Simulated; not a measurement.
Reactions of `[F][Ga]([Cl])[Br]`.

Program: an electronic-structure code. Geometries: PBE0-D4/def2-TZVP. ΔE: electronic, gas phase. CCSD(T)/CBS adds triple-zeta CCSD(T) − MP2 to the extrapolated MP2 energy (def2 sets, frozen cores). This one scheme is used for every species, atoms too. Functionals use def2-TZVPP. Open shells (•) are unrestricted, without spin–orbit coupling. Spin–orbit coupling would lower the free atoms: a little for Cl; clearly for Br. For Br, Ga, Ge outer-core shells are correlated without core-valence functions, so the limit isn't a true one: a few kJ/mol of doubt a bond, and 10 to 20 or more in all where bonds break to atoms. Scalar relativity is left out up to krypton. One conformer a species, not always the lowest.

| reaction | B2PLYP (kJ/mol) | CCSD(T)/CBS(def2) (kJ/mol) |
| --- | --- | --- |
| `[F][Ga]([Cl])[Br]` + NH₃ → `[NH2][Ga]([Cl])[Br]` + H–F | 37 | 23 |
| `[F][Ga]([Cl])[Br]` + GeH₄ → `[F][Ga]([Cl])[GeH3]` + HBr | 65 | 63 |
| `[F][Ga]([Cl])[Br]` → Br• + `[F][Ga][Cl]`• | 360 | 391 |
| `[F][Ga]([Cl])[Br]` + H–F → `[F][Ga]([F])[Br]` + HCl | 31 | 40 |
| `[F][Ga]([Cl])[Br]` + H₂ → `[F][GaH][Cl]` + HBr | 90 | 93 |
| `[F][Ga]([Cl])[Br]` + HCl → `[F][Ga]([Cl])[Cl]` + HBr | 12 | 13 |
| `[F][Ga]([Cl])[Br]` + H₂ → `[F][GaH][Br]` + HCl | 81 | 82 |
| `[F][Ga]([Cl])[Br]` → Cl• + `[F][Ga][Br]`• | 399 | 426 |
| `[F][Ga]([Cl])[Br]` + H₂O → `[OH][Ga]([Cl])[Br]` + H–F | 21 | 16 |
| `[F][Ga]([Cl])[Br]` + `O=C/C=C\O` → `[F][Ga-]1([Cl])[O]C=CC=[O+]1` + HBr | -45 | -50 |

Largest T1 diagnostic: 0.018, for `O=C/C=C\O`.

Wall times of runs on species here (2 to 11 atoms): PBE0-D4/def2-TZVPP single point (19 runs), 0.05 to 9.5 s each on 2 to 4 threads, plus one NVIDIA H100 GPU for one of the runs; PBE0-D4/def2-TZVP vibrational analysis (19 runs), 0.15 s to 4.3 min each on 2 to 4 threads, plus one NVIDIA H100 GPU for one of the runs. The processor was AMD EPYC 7R13 (where recorded). Some hosts and some GPUs were shared, and the program was a development build.
